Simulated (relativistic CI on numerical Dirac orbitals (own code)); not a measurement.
# Inner-shell lines of Os63+

Method of calculation: Dirac-Coulomb-Breit CI, separate exchange-only KLI orbitals for each configuration, model QED (radiative potential, 1s self-energy scaled to tabulated hydrogen-like ionisation energies), unscaled Slater integrals (own radial code, finite nucleus).

CI space (outside the closed core 2s2 2p6): 1s2.3s2.3p, 1s.3s2.3p2, 1s.3s2.3p.4p, 1s.3s.3p3, 1s.3s.3p2.4p, 1s2.3s.3p2. Levels of other configurations are missing.

The table holds the strongest lines. The upper levels have an inner-shell vacancy. Auger decay, open to those above the ionisation limit, is not computed, and radiative decays to configurations outside the model are missing too. Absolute energies can be off by a few tenths of a per cent, so close lines can change order. LS names give the leading component, which can be well under half, for lower levels too. Brackets number the levels in order of energy.

| λ (Å) | Upper | Lower | A (s⁻¹) | gA (s⁻¹) |
| --- | --- | --- | --- | --- |
| 0.172179 | 1s.3s.3p3 4P°_5/2 [16] | 1s2.3s.3p2 2D_5/2 [5] | 1.69e+15 | 1.02e+16 |
| 0.172137 | 1s.3s2.3p2 4P_1/2 [11] | 1s2.3s2.3p 2P°_1/2 [1] | 4.13e+15 | 8.26e+15 |
| 0.172134 | 1s.3s2.3p2 4P_3/2 [12] | 1s2.3s2.3p 2P°_3/2 [3] | 1.89e+15 | 7.54e+15 |
| 0.172126 | 1s.3s.3p3 4P°_5/2 [16] | 1s2.3s.3p2 4P_3/2 [4] | 2.08e+15 | 1.25e+16 |
| 0.17212 | 1s.3s2.3p2 2D_5/2 [13] | 1s2.3s2.3p 2P°_3/2 [3] | 2.74e+15 | 1.64e+16 |
| 0.172114 | 1s.3s2.3p2 2P_1/2 [14] | 1s2.3s2.3p 2P°_3/2 [3] | 2.79e+15 | 5.57e+15 |
| 0.172113 | 1s.3s.3p3 2P°_3/2 [17] | 1s2.3s.3p2 2D_5/2 [5] | 2.64e+15 | 1.05e+16 |
| 0.172104 | 1s.3s.3p3 2P°_3/2 [19] | 1s2.3s.3p2 2P_1/2 [6] | 1.48e+15 | 5.90e+15 |
| 0.171162 | 1s.3s.3p3 4D°_7/2 [24] | 1s2.3s.3p2 2D_5/2 [5] | 1.64e+15 | 1.31e+16 |
| 0.171155 | 1s.3s.3p3 2P°_3/2 [17] | 1s2.3s.3p2 4P_1/2 [2] | 5.53e+15 | 2.21e+16 |
| 0.171154 | 1s.3s.3p3 6S°_5/2 [23] | 1s2.3s.3p2 4P_3/2 [4] | 1.39e+15 | 8.33e+15 |
| 0.171128 | 1s.3s2.3p2 2P_1/2 [14] | 1s2.3s2.3p 2P°_1/2 [1] | 5.78e+15 | 1.16e+16 |
| 0.171112 | 1s.3s.3p3 2S°_1/2 [29] | 1s2.3s.3p2 2P_1/2 [6] | 4.56e+15 | 9.12e+15 |
| 0.1711 | 1s.3s2.3p2 4P_5/2 [20] | 1s2.3s2.3p 2P°_3/2 [3] | 1.51e+15 | 9.06e+15 |
| 0.171096 | 1s.3s.3p3 2P°_1/2 [18] | 1s2.3s.3p2 4P_1/2 [2] | 5.40e+15 | 1.08e+16 |
| 0.171091 | 1s.3s.3p3 4S°_3/2 [25] | 1s2.3s.3p2 4P_3/2 [4] | 7.17e+15 | 2.87e+16 |
| 0.171091 | 1s.3s2.3p2 2D_3/2 [15] | 1s2.3s2.3p 2P°_1/2 [1] | 5.11e+15 | 2.04e+16 |
| 0.171083 | 1s.3s.3p3 2D°_5/2 [26] | 1s2.3s.3p2 2D_5/2 [5] | 6.70e+15 | 4.02e+16 |
| 0.171071 | 1s.3s.3p3 2D°_3/2 [32] | 1s2.3s.3p2 2P_1/2 [6] | 2.42e+15 | 9.69e+15 |
| 0.171063 | 1s.3s2.3p2 2P_3/2 [21] | 1s2.3s2.3p 2P°_3/2 [3] | 8.50e+15 | 3.40e+16 |
| 0.171058 | 1s.3s.3p3 4P°_3/2 [28] | 1s2.3s.3p2 2D_5/2 [5] | 2.95e+15 | 1.18e+16 |
| 0.171031 | 1s.3s.3p3 4P°_1/2 [27] | 1s2.3s.3p2 4P_3/2 [4] | 3.77e+15 | 7.53e+15 |
| 0.171031 | 1s.3s2.3p2 2S_1/2 [22] | 1s2.3s2.3p 2P°_3/2 [3] | 4.30e+15 | 8.60e+15 |
| 0.164541 | 1s.3s.3p2.4p 4D°_7/2 [58] | 1s2.3s.3p2 2D_5/2 [5] | 1.00e+15 | 8.00e+15 |
| 0.16452 | 1s.3s.3p2.4p 6D°_5/2 [57] | 1s2.3s.3p2 4P_3/2 [4] | 8.66e+14 | 5.20e+15 |
| 0.164449 | 1s.3s2.3p.4p 2D_5/2 [52] | 1s2.3s2.3p 2P°_3/2 [3] | 1.00e+15 | 6.02e+15 |
| 0.164172 | 1s.3s.3p2.4p 4P°_3/2 [49] | 1s2.3s.3p2 4P_1/2 [2] | 1.44e+15 | 5.75e+15 |
| 0.16415 | 1s.3s.3p2.4p 4P°_5/2 [83] | 1s2.3s.3p2 2D_5/2 [5] | 1.02e+15 | 6.12e+15 |
| 0.164141 | 1s.3s.3p2.4p 4D°_7/2 [84] | 1s2.3s.3p2 2D_5/2 [5] | 9.84e+14 | 7.87e+15 |
| 0.164134 | 1s.3s.3p2.4p 2P°_3/2 [86] | 1s2.3s.3p2 2D_5/2 [5] | 1.33e+15 | 5.31e+15 |
| 0.16413 | 1s.3s.3p2.4p 4D°_5/2 [80] | 1s2.3s.3p2 4P_3/2 [4] | 1.16e+15 | 6.97e+15 |
| 0.164094 | 1s.3s.3p2.4p 4D°_7/2 [89] | 1s2.3s.3p2 2D_5/2 [5] | 7.67e+14 | 6.14e+15 |
| 0.16409 | 1s.3s2.3p.4p 2D_3/2 [47] | 1s2.3s2.3p 2P°_1/2 [1] | 1.53e+15 | 6.11e+15 |
| 0.164065 | 1s.3s2.3p.4p 2D_5/2 [69] | 1s2.3s2.3p 2P°_3/2 [3] | 1.58e+15 | 9.49e+15 |
| 0.164035 | 1s.3s2.3p.4p 2P_3/2 [75] | 1s2.3s2.3p 2P°_3/2 [3] | 1.35e+15 | 5.39e+15 |

Cost: the run behind this took 0.47 s of wall time on one thread (processor not recorded).
